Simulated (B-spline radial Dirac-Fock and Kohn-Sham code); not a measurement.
Elastic scattering of 20 keV electrons by neutral flerovium

These are calculated numbers from a radial B-spline solver; the model is relativistic (Dirac) partial waves in the static field of the Dirac-Fock atom with Furness-McCarthy exchange, without polarisation or absorption potentials.

Input file task.json (cfg lists n, l and occupation; rrms is the nuclear radius in fm):

```json
{"items": [{
  "Z": 114,
  "q": 0,
  "cfg": [[1, 0, 2], [2, 0, 2], [2, 1, 6], [3, 0, 2], [3, 1, 6], [3, 2, 10], [4, 0, 2], [4, 1, 6], [4, 2, 10], [4, 3, 14], [5, 0, 2], [5, 1, 6], [5, 2, 10], [5, 3, 14], [6, 0, 2], [6, 1, 6], [6, 2, 10], [7, 0, 2], [7, 1, 2]],
  "A": 290,
  "rrms": 6.1036,
  "do": "elastic",
  "energies": [[20000, 0]],
  "theta": [0, 1, 2, 3, 5, 7, 10, 15, 20, 25, 30, 40, 50, 60, 70, 80, 90, 100, 110, 120, 130, 140, 150, 160, 170, 180]
}]}
```

Run with: `python xray2_run.py task.json out`

```
θ (°)  dσ/dΩ (a₀²/sr)  Sherman function
    0             614             0.000
    1             365             0.000
    2             154             0.000
    3            68.6             0.000
    5            17.8             0.000
    7            6.64            -0.001
   10            2.29            -0.002
   15           0.705             0.002
   20           0.297             0.015
   25           0.149             0.028
   30          0.0872             0.024
   40          0.0392            -0.051
   50          0.0224            -0.127
   60          0.0144            -0.081
   70         0.00952             0.099
   80         0.00620             0.339
   90         0.00391             0.513
  100         0.00259             0.396
  110         0.00220            -0.139
  120         0.00264            -0.574
  130         0.00371            -0.627
  140         0.00514            -0.512
  150         0.00662            -0.369
  160         0.00789            -0.235
  170         0.00873            -0.114
  180         0.00903             0.000
```

The total elastic cross section is 2.99 a₀², the first transport cross section 0.0957 a₀² and the second, weighted with (3/2) sin²θ, 0.158 a₀². The mean deflection is ⟨1 − cos θ⟩ = 0.0320, and 0.83 % of the collisions scatter beyond 90°.

On this grid of angles the cross section has a minimum near 110°.

Phase shifts modulo π (rad) for κ = −1 to −5: -1.189, -0.208, -1.510, 0.693, 0.008.
